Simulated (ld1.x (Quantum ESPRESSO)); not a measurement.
**PBE ultrasoft dataset for Te, scalar-relativistic all-electron reference.**

ld1.x (Quantum ESPRESSO) 7.5 input, shortened:

```
&input
   title='Te', zed=52., rel=1, dft='PBE', iswitch=3,
   config='[Kr] 4d10 5s1.75 5p4.25'
 /
 &inputp
   pseudotype=3, tm=.true., lloc=-1, rcloc=0.85,
   nlcc=.true., new_core_ps=.true., rcore=0.85,
   which_augfun='PSQ', rmatch_augfun=1.10
 /
6
5S  1  0   1.75   0.00  1.25  1.75  0.0
5S  1  0   0.00  -0.80  1.25  1.75  0.0
4P  2  1   6.00   0.00  1.05  1.10  0.0
5P  3  1   4.25   0.00  1.05  1.10  0.0
4D  3  2  10.00   0.00  1.05  1.40  0.0
4D  3  2   0.00   1.70  1.05  1.40  0.0
 &test
   configts(1)='4p6 4d10 5s1.75 5p4.25'
 /
```

All-electron outer shells of the reference configuration (PBE, scalar-relativistic, ld1.x):

| shell | level (eV) | outermost node (bohr) | outermost maximum (bohr) |
| --- | --- | --- | --- |
| 3d | -560.42 | – | 0.24 |
| 4s | -164.75 | 0.38 | 0.70 |
| 4p | -114.77 | 0.38 | 0.74 |
| 4d | -42.00 | 0.36 | 0.81 |
| 5s | -15.30 | 0.91 | 1.80 |
| 5p | -6.09 | 1.00 | 2.17 |

Question: Does the generator finish with these settings?

Answer: No. ld1.x (Quantum ESPRESSO) 7.5 stopped with "find_q: problem finding q": no Bessel wave vectors were found that match the logarithmic derivative at the chosen radius.

The run behind this lasted 0.14 s of wall time on one thread (processor not recorded).
